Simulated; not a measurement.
All-electron atom: Ti IV in [Ne] 3s2 3p5.5 3d1 4p0.5 (fractional occupations, a model configuration). Calculated with a radial shooting solver on a logarithmic mesh with Libxc functionals: scalar-relativistic Kohn-Sham, PBE, spin-polarised, spherical densities, finite nucleus; open shells are filled with parallel spins first; Fermi nuclear charge, rms radius 3.5921 fm.

Local quantities along the radius. ELF = 1/(1 + alpha^2) is the electron localisation function; alpha = (tau - tau_W)/tau_unif compares the Pauli kinetic energy density with that of the uniform gas (summed over spins). tau is taken from the large components.

r (bohr)    ELF    alpha
0.003883  1.000  0.01496
0.005056  1.000  0.01583
0.006584  1.000  0.01719
0.008573  1.000  0.01925
0.01116   1.000  0.02242
0.01454   0.999  0.02744
0.01893   0.999  0.03579
0.02465   0.997  0.05067
0.03209   0.994  0.07959
0.04146   0.981   0.1392
0.05398   0.925   0.2842
0.07029   0.708   0.6426
0.09153   0.363    1.325
0.1192    0.271    1.641
0.1552    0.478    1.045
0.2021    0.754   0.5712
0.2631    0.846   0.4263
0.3426    0.754   0.5710
0.4461    0.262    1.680
0.5809    0.153    2.350
0.7564    0.647   0.7384
0.985     0.845   0.4286
1.283     0.767   0.5515
1.67      0.355    1.347
2.175     0.059    3.978
2.832     0.087    3.230
3.687     0.142    2.457
4.801     0.050    4.363
6.252     0.003    16.90

On this mesh the ELF has minima near r = 0.12, 0.51, 2.5 bohr, which separate the shells, and maxima near 0.26 (0.85), 0.98 (0.84), 3.7 (0.14).

Timing: the calculation behind this took 0.23 s (wall time) on one thread of Intel Xeon Platinum 8259CL. The host was shared, so the time is rough.
